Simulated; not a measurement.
The structure below was handed to an optimiser as a first guess. GeF3(CH3), start shape: trigonal monopyramidal, C at the apex.

```xyz
8

Ge     0.0000     0.0000    -1.1611
C      0.0000     0.0000     0.8883
H     -1.0275     0.0000     1.2521
H      0.5137    -0.8898     1.2521
H      0.5137     0.8898     1.2521
F      1.8507     0.0000    -1.1611
F     -0.9254     1.6028    -1.1611
F     -0.9254    -1.6028    -1.1611
```
Charge 0, spin multiplicity 1.

Q: Does this structure survive relaxation with PBE0/def2-TZVP, restricted, and what comes out?

A: After 8 energy evaluations the energy has fallen by 66.2 kcal/mol and the intended bonds are there, in a shape that is tetrahedral. The end point (C3v): minimum.

Final distances Ge1–C2 1.911 Å, Ge1–F6 1.714 Å, Ge1–F7 1.714 Å, Ge1–F8 1.714 Å; angles at Ge1 105, 105, 105, 113, 113, 113°.

Bonds are judged by distance (1.2 times the sum of covalent radii, 1.32 for bridging hydrogen, 1.5 where pieces are held stiffly; atoms across a flat four-ring of two O, N, S or halogen bridges, and doubly bridged s-block atoms, are not joined).
